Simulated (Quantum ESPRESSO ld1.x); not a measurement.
All-electron atom: Ac4+ in [Xe] 4f14 5d10 6s1 6p5 7s1 (not the ground configuration). All-electron calculation, Dirac Kohn-Sham, PBE, spin-unpolarised, spherical densities, point nucleus; open shells fill j = l - 1/2 first. Program: ld1.x of Quantum ESPRESSO 7.5.

Normalised radial functions P(r) = r R(r) (large component), r in bohr:

| r | 5d5/2 | 6p3/2 |
|---|---|---|
| 0.002269 | 0.0001 | 0.0049 |
| 0.003099 | 0.0003 | 0.0086 |
| 0.004234 | 0.0007 | 0.0147 |
| 0.005738 | 0.0017 | 0.0243 |
| 0.007839 | 0.0040 | 0.0398 |
| 0.01071 | 0.0092 | 0.0626 |
| 0.01463 | 0.0205 | 0.0935 |
| 0.01983 | 0.0429 | 0.1280 |
| 0.02709 | 0.0869 | 0.1570 |
| 0.03701 | 0.1630 | 0.1569 |
| 0.05056 | 0.2747 | 0.0983 |
| 0.06852 | 0.3937 | -0.0263 |
| 0.09361 | 0.4478 | -0.1749 |
| 0.1279 | 0.3094 | -0.2165 |
| 0.1747 | -0.0791 | -0.0406 |
| 0.2368 | -0.5179 | 0.2364 |
| 0.3235 | -0.6108 | 0.2886 |
| 0.4419 | -0.0874 | -0.0667 |
| 0.5989 | 0.7086 | -0.4464 |
| 0.8182 | 1.1715 | -0.3210 |
| 1.118 | 0.9909 | 0.3097 |
| 1.527 | 0.5090 | 0.8256 |
| 2.07 | 0.1613 | 0.7951 |
| 2.827 | 0.0264 | 0.4118 |
| 3.863 | 0.0019 | 0.1116 |
| 5.277 | 0.0000 | 0.0135 |
| 7.152 | 0.0000 | 0.0006 |
| 9.77 | 0.0000 | 0.0000 |

5d5/2: eigenvalue -117.92 eV, 2 radial nodes at r = 0.166, 0.457 bohr, <r> = 0.967 bohr, 90 % of the charge inside 1.41 bohr. 6p3/2: eigenvalue -54.122 eV, 4 radial nodes at r = 0.0649, 0.183, 0.423, 0.973 bohr, <r> = 1.89 bohr, 90 % of the charge inside 2.68 bohr.

Time and hardware: the run behind this took 1.3 s (wall time) on one thread (processor not recorded).
